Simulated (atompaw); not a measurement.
**Building the PAW (atompaw) potential for Rn (LDA (PW92), non-relativistic).**

atompaw 4.2.0.5 was run on this input:

```
Rn 86
LDA-PW loggrid 2001 logderivrange -3 5 201
6 6 5 4 0 0
0 0 0
c
c
c
c
c
v
c
c
c
c
v
c
c
c
c
2
2.00 1.90 2.00 1.65
y
2.05
n
y
-0.1
n
y
0.2
n
custom rrkj vanderbiltortho sinc
3 0.5 troulliermartins
2.00
2.00
1.85
1.85
2.00
PWSCFOUT
UPFDX 0.0125d0 UPFXMIN -7.d0 UPFZMESH 86.d0
END
```

Command:

```bash
atompaw < Rn.input > Rn.log
```

Output (summary file):

```
Completed calculations for Rn (AE)

 Exchange-correlation type: LDA, Perdew-Wang correlation

 Radial integration grid is logarithmic
 r0 =   8.0300914E-05 h =   6.9058786E-03   n =      2001 rmax =   8.0000000E+01

 Non-relativistic calculation

 AEatom converged in  28 iterations
   nz     =  86.00
   delta  =       5.382729904547E-14

 All Electron Orbital energies:
  n  l      occupancy      energy
  1  0      2.0000000E+00 -6.4095129E+03
  2  0      2.0000000E+00 -1.0931560E+03
  3  0      2.0000000E+00 -2.6673814E+02
  4  0      2.0000000E+00 -6.2461319E+01
  5  0      2.0000000E+00 -1.1778988E+01
  6  0      2.0000000E+00 -1.2529760E+00
  2  1      6.0000000E+00 -1.0550661E+03
  3  1      6.0000000E+00 -2.4834559E+02
  4  1      6.0000000E+00 -5.4217683E+01
  5  1      6.0000000E+00 -8.8170310E+00
  6  1      6.0000000E+00 -5.8627233E-01
  3  2      1.0000000E+01 -2.1388990E+02
  4  2      1.0000000E+01 -3.8899701E+01
  5  2      1.0000000E+01 -3.8223024E+00
  4  3      1.4000000E+01 -1.7906344E+01

 Total energy
   Total                    :   -43722.62257388786384

 ---
 Completed calculations for Rn (SC)

 Exchange-correlation type: LDA, Perdew-Wang correlation

 Radial integration grid is logarithmic
 r0 =   8.0300914E-05 h =   6.9058786E-03   n =      2001 rmax =   8.0000000E+01

 Non-relativistic calculation

 SCatom converged in   3 iterations
   nz     =  86.00
   delta  =       7.737865537060E-19

 Valence Electron Orbital energies:
  n  l      occupancy      energy
   6  0      2.0000000E+00 -1.2529760E+00
   6  1      6.0000000E+00 -5.8627233E-01

 Total energy
   Total                    :   -43722.62257389754086
   Valence                  :     -784.75788943180828

 PAW parameters:
       lmax =            2
         rc =    2.0022035761677337
        irc =         1467
   rc_shape =    1.9077131585412455
    rc_vloc =    2.0022035761677337
    rc_core =    1.6501648725730320
   Vloc: Norm-conserving Troullier-Martins with l= 3;e=   5.0000E-01
   Projector type: RRKJ pseudization + Vanderbilt ortho.
   Sinc^2 compensation charge shape zeroed at   1.9077E+00

 Number of basis functions     5
 No.   n  nodes  l      Energy         Cp coeff         Occ
  1    6    5    0   -0.1252976E+01  0.1832989E+02  0.2000000E+01
  2  999    6    0    0.2050000E+01  0.3444004E+00  0.0000000E+00
  3    6    4    1   -0.5862723E+00  0.1349852E+04  0.6000000E+01
  4  999    5    1   -0.1000000E+00  0.5208698E+03  0.0000000E+00
  5  999    3    2    0.2000000E+00  0.2061851E+01  0.0000000E+00

 Eigenvalues of overlap operator (in the basis of projectors):
    1        2.69799774E-02
    2        1.67828031E+00
    3        4.94779309E+01
    4        5.46680711E+01
    5        4.05887302E+04

 Orbital leakage outside PAW augmentation regions
   orb  is_core?  %out_of_sphere
   1 0    T           0.00
   2 0    T           0.00
   3 0    T           0.00
   4 0    T           0.00
   5 0    T           0.10
   6 0    F          51.92
   2 1    T          -0.00
   3 1    T           0.00
   4 1    T           0.00
   5 1    T           0.27
   6 1    F          70.51
   3 2    T           0.00
   4 2    T           0.00
   5 2    T           2.12
   4 3    T           0.00

 Summary of PAW energies
   Total valence energy     :   -784.75788982810252
   Smooth energy            :     21.14715883741747
   One center               :   -805.90504866551998
   Smooth kinetic           :      6.79840168787654
   Vloc energy              :     -2.61981590743732
   Smooth exch-corr         :    -18.74303404341732
   One-center xc            :   -745.01536409609014
```

Note: ghost states, extra bound levels that the all-electron valence spectrum of the same l lacks: s at -141.4 eV, p at -84.3 eV. A true bound ghost makes a file unfit for plane-wave use.

The run took about 0.58 s on one core of a shared server CPU.
